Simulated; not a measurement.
U12+, configuration [Hg] (the NIST ground configuration). All-electron calculation, Dirac Kohn-Sham, PBE, spin-unpolarised, spherical densities, finite nucleus; Fermi nuclear charge, rms radius 5.8571 fm. Program: a radial shooting solver on a logarithmic mesh with Libxc functionals.

Normalised radial functions P(r) = r R(r) (large component), r in bohr:

r           6s1/2
0.000973   0.0768
0.001298   0.0916
0.001717   0.1072
0.00229    0.1238
0.003055   0.1391
0.004074   0.1504
0.005434   0.1533
0.007247   0.1420
0.009666   0.1096
0.01289    0.0505
0.01706   -0.0326
0.02275   -0.1319
0.03035   -0.2126
0.04047   -0.2222
0.05398   -0.1127
0.072      0.1041
0.09603    0.2997
0.1281     0.2665
0.1695    -0.0582
0.226     -0.4145
0.3015    -0.3192
0.4021     0.2643
0.5363     0.6516
0.7153     0.2172
0.954     -0.6811
1.272     -1.0954
1.684     -0.7691
2.245     -0.2671
2.995     -0.0408
3.994     -0.0022

6s1/2: eigenvalue -205.35 eV, 5 radial nodes at r = 0.0154, 0.0634, 0.163, 0.358, 0.768 bohr, <r> = 1.30 bohr, 90 % of the charge inside 1.81 bohr.

Run time: the run behind this needed 0.19 s of wall time on one thread (processor not recorded).
